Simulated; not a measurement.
Program: an electronic-structure code.

input.yaml

```yaml
crystal:
  lattice:
    - [11.18, 0.0, 0.0]
    - [5.59, 7.905454, 0.0]
    - [0.0, 0.0, 24.858181]
  atoms:
    - { symbol: Rb, position: [-0.25, 0.5, 0.0402282] }
    - { symbol: Rb, position: [0.25, 0.5, 0.0402282] }
    - { symbol: Rb, position: [-0.25, 1.0, 0.0402282] }
    - { symbol: Rb, position: [0.25, 1.0, 0.0402282] }
    - { symbol: Rb, position: [-0.00307245, 0.00145588, 0.202311] }
    - { symbol: Rb, position: [0.50146167, 0.00149905, 0.20245463] }
    - { symbol: Rb, position: [-0.00068898, 0.50121885, 0.20275056] }
    - { symbol: Rb, position: [0.49914374, 0.50165821, 0.20534414] }
    - { symbol: Rb, position: [-0.2448653, 0.50556105, 0.36474601] }
    - { symbol: Rb, position: [0.23938699, 0.50494571, 0.36467634] }
    - { symbol: Rb, position: [-0.25526513, 1.01101652, 0.36132374] }
    - { symbol: Rb, position: [0.25058941, 0.99770514, 0.35756548] }
    - { symbol: Rb, position: [0.00650358, 0.01394213, 0.51893439] }
    - { symbol: Rb, position: [0.47939657, 0.0133565, 0.51836156] }
    - { symbol: Rb, position: [-0.01600235, 0.53220315, 0.53860741] }
    - { symbol: Rb, position: [0.49888359, 0.50156393, 0.52319331] }
    - { symbol: K, position: [0.70946413, 0.07872522, 0.66119637] }
basis:
  ecutwfc: 420.0
kpoints:
  mp_grid: { grid: [2, 2, 1] }
hamiltonian:
  xc: pbe
scf:
  occupations: { method: gaussian, width: 0.15 }
  lower_state_search: "off"
  max_iter: 73
neb:
  images: 3
  f_tol: 0.05
  max_iterations: 8
  order_check: false
  max_displacement: 1.0
  optimiser: fire
  constraints: [{ sites: [0, 1, 2, 3] }]
  final_atoms:
    - { symbol: Rb, position: [-0.25, 0.5, 0.0402282] }
    - { symbol: Rb, position: [0.25, 0.5, 0.0402282] }
    - { symbol: Rb, position: [-0.25, 1.0, 0.0402282] }
    - { symbol: Rb, position: [0.25, 1.0, 0.0402282] }
    - { symbol: Rb, position: [-0.00068897, 0.00121884, 0.20275056] }
    - { symbol: Rb, position: [0.49914375, 0.0016582, 0.20534414] }
    - { symbol: Rb, position: [-0.00307244, 0.50145587, 0.202311] }
    - { symbol: Rb, position: [0.50146168, 0.50149904, 0.20245463] }
    - { symbol: Rb, position: [-0.25526512, 0.51101651, 0.36132374] }
    - { symbol: Rb, position: [0.25058942, 0.49770513, 0.35756548] }
    - { symbol: Rb, position: [-0.24486529, 1.00556104, 0.36474601] }
    - { symbol: Rb, position: [0.239387, 1.0049457, 0.36467634] }
    - { symbol: Rb, position: [-0.01600234, 0.03220314, 0.53860741] }
    - { symbol: Rb, position: [0.4988836, 0.00156392, 0.52319331] }
    - { symbol: Rb, position: [0.00650359, 0.51394212, 0.51893439] }
    - { symbol: Rb, position: [0.47939658, 0.51335649, 0.51836156] }
```

Launched with:

```bash
$ dft run input.yaml --threads 4 --pin off --max-ram 10240MiB --backend cpu --events-out ev --progress --plain --runs-dir out
```

Task: What happens when this is run?

Result: The input was rejected before any iteration.

```
Error: invalid value for `neb.final_atoms`: lists 16 atoms but crystal.atoms has 17 — the final endpoint must contain the same atoms in the same order
```

The PBE path search behind this (17 atoms in its input) lasted 0.02 s of wall time on 4 threads of AMD EPYC 9R45 (Zen 5). The host was shared, and the program was a development build.
